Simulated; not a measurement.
Compare A (`C=C1[SiH2][SiH2]S1`) with its isomer B (`[SiH3][SiH]1C=CS1`).

Computed with an electronic-structure code on PBE0-D4/def2-TZVP structures; ΔE is electronic, products minus reactants. CCSD(T)/CBS is the MP2 limit (def2-TZVPP, def2-QZVPP) plus CCSD(T) − MP2 in def2-TZVPP, frozen cores. Functionals use def2-TZVPP. B3LYP here is the variant with VWN-RPA as its local correlation; programs differ in this.

A:

```xyz
11

C    -0.8757   -1.2188   -1.6121
C    -0.1907   -0.4826   -0.7430
Si   -0.3403   -0.2861    1.1224
Si    1.0893    1.5124    0.7554
S     1.1489    0.6045   -1.2098
H    -1.6724   -1.8705   -1.2699
H    -0.6753   -1.2035   -2.6792
H     0.2896   -1.4143    1.8601
H    -1.7241   -0.0910    1.6331
H     0.5250    2.8882    0.7409
H     2.4258    1.5616    1.4020
```

B:

```xyz
11

Si    1.349    0.849   -1.265
Si   -0.715    0.187   -0.396
C    -0.719   -1.332    0.649
C    -0.895   -0.672    1.805
S    -1.076    1.080    1.559
H     1.297    2.282   -1.663
H     2.392    0.659   -0.225
H     1.695    0.037   -2.464
H    -1.830    0.381   -1.362
H    -0.574   -2.398    0.546
H    -0.925   -1.072    2.816
```

Problem. Which is lower in electronic energy at CCSD(T)/CBS, and by how much? (Estimate.)

Solution. The program gave: A, by 3.3 kcal/mol.

Problem. Give E(B) − E(A) in kcal/mol with B3LYP-D4, B2PLYP, r2SCAN-D4, ωB97M-V, HF/def2-TZVPP, B3LYP, PBE0-D4. (An estimate is asked.)

Solution. The program gave: B3LYP-D4 4.4, B2PLYP 3.4, r2SCAN-D4 3.7, ωB97M-V 3.3, HF/def2-TZVPP 2.9, B3LYP 3.7, PBE0-D4 3.6. None reverses the order clearly.

Largest T1 diagnostic: 0.014.

Wall-clock times of runs on species here (11 atoms): PBE0-D4/def2-TZVPP single point (2 runs), 3.4 to 4.1 s each; r2SCAN-D4/def2-TZVPP single point (2 runs), 5.5 to 6.5 s each; MP2/def2-QZVPP single point (2 runs), 21 to 32 s each; CCSD(T)/def2-TZVPP single point (2 runs), 2 to 2.8 min each. They ran on 4 threads of Arm Neoverse V1 or Arm Neoverse V2. The hosts were shared, and the program was a development build.
